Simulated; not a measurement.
Reactions of FH2InO2, SMILES `[OH][In]([OH])[F]`.

Gas-phase electronic energies from the program, PBE0-D4/def2-TZVP geometries. CCSD(T)/CBS adds triple-zeta CCSD(T) − MP2 to the extrapolated MP2 energy (def2 sets, frozen cores). This one scheme is used for every species. Elements past krypton have def2 core potentials. For Br, In, Ta outer-core shells are correlated without core-valence functions, which leaves a few kJ/mol of doubt a bond. Scalar relativity is left out up to krypton. One conformer a species, not always the lowest.

```json
{"reaction": "`[OH][In]([OH])[F]` + `[OH][Ta]([F])([F])([F])[F]` → `[OH][In]([F])[F]` + `[OH][Ta]([OH])([F])([F])[F]`", "CCSD(T)/CBS(def2) (eV)": "0.11"}
{"reaction": "`[OH][In]([OH])[F]` + H₂S → `[OH][In]([F])[SH]` + H₂O", "CCSD(T)/CBS(def2) (eV)": "?"}
{"reaction": "`[OH][In]([OH])[F]` + HBr → `[OH][In]([OH])[Br]` + H–F", "CCSD(T)/CBS(def2) (eV)": "-0.88"}
{"reaction": "`[OH][In]([OH])[F]` + CH₄ → `[CH3][In]([OH])[F]` + H₂O", "CCSD(T)/CBS(def2) (eV)": "?"}
{"reaction": "`[OH][In]([OH])[F]` + silanol → `[OH][In]([OH])[O][SiH3]` + H–F", "CCSD(T)/CBS(def2) (eV)": "0.05"}
{"reaction": "`[OH][In]([OH])[F]` + HBr → `[OH][In]([F])[Br]` + H₂O", "CCSD(T)/CBS(def2) (eV)": "-1.11"}
```

(1) Fill in the missing values. (Best estimate.)

Largest T1 diagnostic: 0.018, for `[OH][Ta]([F])([F])([F])[F]`.

Answers

(1) The program gave: `[OH][In]([OH])[F]` + H₂S → `[OH][In]([F])[SH]` + H₂O: -0.76 eV; `[OH][In]([OH])[F]` + CH₄ → `[CH3][In]([OH])[F]` + H₂O: +0.28 eV.

Wall-clock times of runs on species here (2 to 10 atoms): PBE0-D4/def2-TZVP relaxation (15 runs), 0.6 s to 1.7 min each on 2 to 4 threads, plus one NVIDIA H100 GPU for one of the runs; PBE0-D4/def2-TZVP vibrational analysis (13 runs), 0.8 s to 2.9 min each on 2 to 4 threads. They ran on various AMD EPYC and Arm Neoverse processors (where recorded). Some hosts and some GPUs were shared, so the times are rough. The program was a development build.
